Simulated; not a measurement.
Fl I, 114 electrons, occupied as [Rn] 5f14 6d9 7s2 7p3 (a chosen configuration; the ground configuration is not known). All-electron calculation, Dirac Kohn-Sham, PBE, spin-unpolarised, spherical densities, finite nucleus; open shells are shared between the two j in proportion to 2j + 1; Fermi nuclear charge, rms radius 6.1 fm (estimated from 0.836 A^(1/3) + 0.57 fm). Program: a radial shooting solver on a logarithmic mesh with Libxc functionals.

Unscreened Slater integrals over Kohn-Sham orbitals (hartree). Large and small components are both included.

integral            value
F0(7p3/2,7p3/2)   0.24713
F2(7p3/2,7p3/2)   0.13073
F0(7p3/2,7p1/2)   0.28397
G2(7p3/2,7p1/2)   0.12089
F0(7p3/2,7s1/2)   0.29772
G1(7p3/2,7s1/2)   0.11563
F0(7p3/2,6d5/2)   0.31034
F2(7p3/2,6d5/2)  0.094653
G1(7p3/2,6d5/2)  0.037945
G3(7p3/2,6d5/2)  0.030693
F0(7p1/2,7p1/2)   0.35145
F0(7p1/2,7s1/2)   0.38230
G1(7p1/2,7s1/2)   0.25305
F0(7p1/2,6d5/2)   0.41573
G3(7p1/2,6d5/2)  0.094187
F0(7s1/2,7s1/2)   0.42482
F0(7s1/2,6d5/2)   0.47699
G2(7s1/2,6d5/2)   0.16983
F0(6d5/2,6d5/2)   0.57760
F2(6d5/2,6d5/2)   0.30854
F4(6d5/2,6d5/2)   0.20781

Cost: the calculation behind this needed 0.3 s (wall time) on one thread (processor not recorded).
